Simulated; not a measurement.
The cluster B6. Charge 0, multiplicity 1. Geometry relaxed at PBE0-D4/def2-SVP.

```xyz
6

B    -0.384   -0.096    1.983
B    -0.616    0.120   -0.733
B    -1.137   -0.448    0.669
B     0.610   -0.021    0.748
B     0.356    0.531   -1.918
B     1.172   -0.087   -0.749
```

The restricted singlet is unstable towards broken spin symmetry at other levels; at PBE0-D4/def2-SVP this wasn't settled. The geometry of the singlet was relaxed on an unsound state (restricted singlet, unstable towards broken spin symmetry at other levels and untested here). At PBE0-D4/def2-TZVP a triplet of charge 0 lies 0.20 eV below the restricted singlet at the same geometry. The structure comes from a short search, and lower isomers may exist.

Task: Estimate the harmonic wavenumbers at RKS PBE0-D4/def2-SVP (unscaled). Is this a minimum?

Result: 190, 305, 376, 405, 575, 581, 729, 865, 1099, 1157, 1294, 1346 cm⁻¹. Yes, no mode is imaginary beyond noise. Zero-point energy 53.4 kJ/mol. Hardware: 4 threads of Arm Neoverse V1 on a shared host. Wall time 13 s.
